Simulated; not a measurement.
A geometry optimisation of CH2BClSi with PBE0-D3(BJ)/def2-SVP

The starting geometry of this gas-phase singlet was optimised with GFN2-xTB; its bonds are those of `B=C=[SiH]Cl`.

```xyz
6

C    -0.1951    0.9958   -0.3912
B     0.5540    1.9894   -0.9325
Cl   -1.7162   -0.4904    2.1887
Si   -1.1635   -0.3126    0.2408
H     1.1911    2.8365   -1.3691
H    -1.7584   -1.4818   -0.3902
```

Problem. Predict what it relaxes into with PBE0-D3(BJ)/def2-SVP.

Solution. It keeps its bonds, and is `B=C=[SiH]Cl`.

The energy falls by 0.14 eV over 6 steps:

```
step  E − E(last) (eV)
   1             0.142
   2             0.016
   3             0.000
   4             0.000
   5             0.000
   6             0.000
```

Final geometry (Å):

| atom | x (Å) | y (Å) | z (Å) |
| --- | --- | --- | --- |
| C | -0.2218 | 0.9605 | -0.3688 |
| B | 0.5293 | 1.9555 | -0.9101 |
| Cl | -1.7102 | -0.4709 | 2.2156 |
| Si | -1.1493 | -0.2840 | 0.2567 |
| H | 1.1848 | 2.8223 | -1.3878 |
| H | -1.7209 | -1.4465 | -0.4590 |

The end wasn't checked by frequencies. Run with an electronic-structure code, 12 s on 1 thread of Arm Neoverse V2, on a shared host.
